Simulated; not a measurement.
Task: Isoelectronic series with 15 electrons, all held in the configuration [Ne] 3s2 3p3, which need not be the ground one along the series. All-electron calculation, Dirac Kohn-Sham, BLYP, spin-unpolarised, spherical densities, point nucleus; open shells fill j = l - 1/2 first. Program: a radial shooting solver on a logarithmic mesh with Libxc functionals. Total energies (hartree) and mean radii <r> (bohr) (* marks an orbital that is empty in some or all of the ions):

| ion | E (hartree) | 3d5/2* | 3d3/2* | 3p3/2 | 3p1/2 |
|---|---|---|---|---|---|
| Rn71+ | -17339.8496 | 0.1362 | 0.1320 | 0.1550 | 0.1413 |
| Pa76+ | -19787.9138 | 0.1276 | 0.1232 | 0.1450 | 0.1302 |
| Cm81+ | -22478.4309 | 0.1200 | 0.1153 | 0.1360 | 0.1202 |
| Md86+ | -25444.4061 | 0.1132 | 0.1083 | 0.1280 | 0.1110 |
| Rg96+ | -32400.0522 | 0.1017 | 0.09623 | 0.1142 | 0.09433 |
| Lv101+ | -36547.6906 | 0.09670 | 0.09100 | 0.1082 | 0.08665 |

Estimate the row of Sg91+.

Result: E (hartree) -28730.5437; 3d5/2* 0.1072; 3d3/2* 0.1020; 3p3/2 0.1207; 3p1/2 0.1024.

Run times: 7 timed runs behind this took 0.11 s of wall time each, on one thread (processor not recorded).
